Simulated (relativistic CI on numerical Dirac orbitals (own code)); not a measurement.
## Cubic crystal-field splitting of Lr4+ by operator equivalents

Problem. Lr4+ (5f13) sits in a cubic field with the Wybourne parameters B⁴₀ = -2800 and B⁶₀ = -2920 cm⁻¹. Find the levels of its ground J multiplet, neglecting the mixing with the other J.

Working.
1. One f hole has the ground level ²F7/2 with g_J = 8/7 and the Stevens factors β = −2/1155 and γ = 4/27027.
2. Stevens form: B₄ = β B⁴₀/8 = 0.6061 and B₆ = γ B⁶₀/16 = -0.02701 cm⁻¹, in H = B₄(O₄⁰ + 5O₄⁴) + B₆(O₆⁰ − 21O₆⁴).
3. For J = 7/2 the eigenvalues are E(Γ6) = 840B₄ − 25200B₆ = 1189.7, E(Γ7) = −1080B₄ − 15120B₆ = -246.2 and E(Γ8) = 120B₄ + 20160B₆ = -471.8 cm⁻¹.
4. Order and energies above the lowest: Γ8 0.0, Γ7 225.6, Γ6 1661.5 cm⁻¹. The Γ8 quartet has no single g value.

Check. Diagonalising spin-orbit coupling (free-ion gap 20613 cm⁻¹, from a Dirac-Coulomb-Breit calculation) and field together in all 14 states gives Γ8 0.0, Γ7 248.7, Γ6 1733.1 cm⁻¹. The other multiplet starts at 20672 cm⁻¹; the differences from the hand values come from J mixing and grow with the ratio of the field to that gap.
